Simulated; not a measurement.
Question: Charge is removed step by step from the 5f level of Rf8+, starting from [Rn] 5f10. Level of theory: scalar-relativistic Kohn-Sham, PBE, spin-unpolarised, spherical densities, point nucleus (a radial shooting solver on a logarithmic mesh with Libxc functionals). At the starting occupation the eigenvalue is -139.22 eV. Estimate the energy to remove one whole electron from this level, the eigenvalue at the end, and how far E(n) bends from a straight line.

Answer: Delta-SCF 150.73 eV; final eigenvalue -162.33 eV; the deviation from the straight line is -2.888 eV at 0.5 electron removed, the largest on the grid computed. Slater's transition state (half an electron removed) gives 150.67 eV. Integrating minus the eigenvalue over the occupation (Janak's theorem) gives 150.70 eV. In this scalar-relativistic scheme the density is built from large components alone, so the theorem holds only approximately. The mean slope of the eigenvalue, de/dn, is 23.1 eV per electron. Ionisation energy of Rf8+ in the NIST Atomic Spectra Database: 146 eV (theoretical).

Beside tabulated values, note that spin-unpolarised runs miss the spin-polarisation part of the exchange energy of open shells, and scalar-relativistic runs lack spin-orbit coupling.

Time and hardware: 9 timed runs behind this took 0.18 s of wall time each, on one thread of Arm Neoverse V2. The hosts were shared with other jobs.
